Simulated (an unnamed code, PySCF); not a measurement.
Bonds broken one at a time in the series acetyl-X. Gas-phase values, no solvent. One relaxed conformer stands for each flexible species; it need not be the lowest. Strings in code marks are SMILES.

Quantity: electronic energy of isomers of C3H3NO relative to `CC(=O)C#N`, in eV. The restricted reference of `CC(=O)C#N` is unstable towards unrestricted orbitals.

Level 1: frozen-core CCSD(T)/cc-pVTZ // PBE-D3(BJ)/def2-TZVP (unnamed code)
Level 2: PBE-D3(BJ)/def2-TZVP (PySCF)
Level 3: SVWN5/6-31G* // PBE-D3(BJ)/def2-TZVP (PySCF)
Level 4: frozen-core MP2/6-31G* // PBE-D3(BJ)/def2-TZVP (PySCF)

| species | level 2 | level 3 | level 4 |
|---|---|---|---|
| `[C-]#[N+]C(C)=O` | 0.60 | 0.59 | 0.77 |

**Question.** What does level 1 give for each?

**Answer.** 
- `[C-]#[N+]C(C)=O`: 0.58
